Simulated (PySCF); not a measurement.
This PySCF input asks for the NMR shieldings of SMILES CC[C@H]1CC[O+]([GaH3-])C1, C$_{6}$H$_{15}$GaO; the geometry comes from GFN2-xTB.

```python
import basis_set_exchange as bse
import numpy as np
from pyscf import gto, dft
from pyscf.prop import nmr

atoms = """
C    -2.475431    1.157554    0.092808
C    -1.340805    0.450714   -0.637625
C    -0.787955   -0.744980    0.141057
C     0.186274   -1.587087   -0.713212
C     1.542181   -1.418522   -0.018836
O     1.415438   -0.237513    0.758500
Ga    2.239194    1.453791   -0.113604
C     0.104526   -0.282728    1.300497
H    -2.145033    1.557776    1.047979
H    -3.298290    0.468991    0.275698
H    -2.847157    1.982786   -0.508627
H    -0.520312    1.158331   -0.821040
H    -1.709693    0.103216   -1.604833
H    -1.617397   -1.351440    0.511414
H     0.234184   -1.190918   -1.727455
H    -0.106441   -2.634192   -0.761504
H     1.759420   -2.262963    0.648461
H     2.375223   -1.275533   -0.712134
H     1.429841    2.523907    0.663762
H     1.893415    1.252061   -1.619635
H     3.711311    1.188590    0.280556
H     0.089526   -0.999715    2.132417
H    -0.136774    0.714858    1.668372
"""
names = dict.fromkeys(["C", "O", "Ga", "H"], "pcSseg-1")
basis = {el: gto.basis.parse(bse.get_basis(n, elements=[el], fmt="nwchem")) for el, n in names.items()}
mol = gto.M(atom=atoms, basis=basis, charge=0, verbose=0)
mf = dft.RKS(mol, xc="PBE0")
mf.grids.level = 2
mf.grids.alignment = dft.numint.BLKSIZE   # the property module wants whole blocks of grid points
mf.conv_tol = 1e-9
mf.kernel()

calc = nmr.RKS(mf)   # GIAO
C = mf.mo_coeff
Co = C[:, mf.mo_occ > 0]
resp = mf.gen_response(singlet=True, hermi=2)
def vind(x):   # induced exchange potential for any number of trial vectors
    d = np.einsum("pi,xij,qj->xpq", C, 2 * x.reshape(-1, C.shape[1], Co.shape[1]), Co, optimize=True)
    return np.einsum("xpq,pi,qj->xij", resp(d - d.transpose(0, 2, 1)), C, Co, optimize=True).ravel()
mo1, _ = nmr.rhf.solve_mo1(calc, with_cphf=vind)
sigma = calc.kernel(mo1)
for i, s in enumerate(sigma):   # ppm
    print("%2d %-2s %9.2f" % (i, mol.atom_pure_symbol(i), np.trace(s) / 3))
```

Q: What are the results?

A: 
```
 0 C     170.89
 1 C     152.40
 2 C     142.80
 3 C     152.37
 4 C     112.29
 5 O     283.97
 6 Ga   1405.39
 7 C     108.68
 8 H      30.74
 9 H      30.93
10 H      30.39
11 H      29.36
12 H      30.37
13 H      29.86
14 H      29.80
15 H      29.56
16 H      28.09
17 H      27.21
18 H      27.08
19 H      26.91
20 H      26.94
21 H      28.12
22 H      27.45
```

These numbers come from an equivalent density-fitted implementation of the same equations, which agrees with the script to about 0.01 ppm for H and up to a few tenths of a ppm for heavy atoms, so last digits may differ.

Relativistic effects, spin–orbit coupling among them, are left out; they matter for Ga and for the light atoms bonded to it.

Size and cost of the density-fitted run: 235 basis functions, 56 s wall time on 1 thread of an Arm Neoverse V1, shared host.
